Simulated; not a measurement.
All-electron atom: the americium ion Am75+ in [Ar] 3d2. Calculated with a radial shooting solver on a logarithmic mesh with Libxc functionals: Dirac Kohn-Sham, exchange-only PBE, spin-unpolarised, spherical densities, finite nucleus; open shells fill j = l - 1/2 first; Fermi nuclear charge, rms radius 5.9048 fm.

Spin-orbit splittings of the eigenvalues, e(l+1/2) - e(l-1/2), with zeta = 2 splitting/(2l+1) and mean radii in bohr:

[
 {"shell": "2p", "occ.": "6", "splitting (eV)": "4552", "zeta (eV)": "3035", "<r> j=l-1/2": "0.04305", "<r> j=l+1/2": "0.05347"},
 {"shell": "3p", "occ.": "6", "splitting (eV)": "1193", "zeta (eV)": "795.4", "<r> j=l-1/2": "0.1244", "<r> j=l+1/2": "0.1406"},
 {"shell": "3d", "occ.": "2", "splitting (eV)": "251.8", "zeta (eV)": "100.7", "<r> j=l-1/2": "0.1197", "<r> j=l+1/2": "0.1245"},
 {"shell": "4p", "occ.": "0", "splitting (eV)": "457.7", "zeta (eV)": "305.2", "<r> j=l-1/2": "0.2479", "<r> j=l+1/2": "0.2699"}
]

Timing: the calculation behind this took 0.07 s of wall time on one thread (processor not recorded).
